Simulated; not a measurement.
Reactions of `[F][GeH]1[CH2]C[CH2]1`.

Calculated with an electronic-structure code (gas phase, PBE0-D4/def2-TZVP geometries, no zero-point term in ΔE). CBS: MP2 limit from def2 TZ/QZ plus the TZ coupled-cluster correction, frozen cores. This one scheme is used for every species, atoms too. DFT in def2-TZVPP. Open shells (•) are unrestricted, without spin–orbit coupling. Spin–orbit coupling would lower the free atoms: a little for C, F; clearly for Ge. For Ge outer-core shells are correlated without core-valence functions, so the limit isn't a true one: a few kJ/mol of doubt a bond, and 10 to 20 or more in all where bonds break to atoms. Scalar relativity is left out up to krypton.

```tsv
reaction	B2PLYP (kcal/mol)	PBE-D4 (kcal/mol)	CCSD(T)/CBS(def2) (kcal/mol)
`[F][GeH]1[CH2]C[CH2]1` + H₂ → `C1[CH2][GeH2][CH2]1` + H–F	12.7	12.0	10.8
`[F][GeH]1[CH2]C[CH2]1` → 3 C• + F• + Ge• + 7 H•	1072.9	1104.3	1087.3
`[F][GeH]1[CH2]C[CH2]1` → `C/[C]([GeH3])=C\F`	33.4	32.9	35.7
`[F][GeH]1[CH2]C[CH2]1` → `F[C@H]1C[C@@H]1[GeH3]`	44.9	42.7	46.4
```

Largest T1 diagnostic: 0.012, for `C/[C]([GeH3])=C\F`.

Wall-clock times of runs on species here (2 to 12 atoms): PBE0-D4/def2-TZVP vibrational analysis (2 runs), 0.15 to 1.2 s each on 2 threads; CCSD(T)/def2-TZVPP single point (6 runs), 0.1 s to 6.5 min each on 2 to 4 threads. The processor was Arm Neoverse V1 (where recorded). Some hosts were shared with other jobs. The program was a development build.
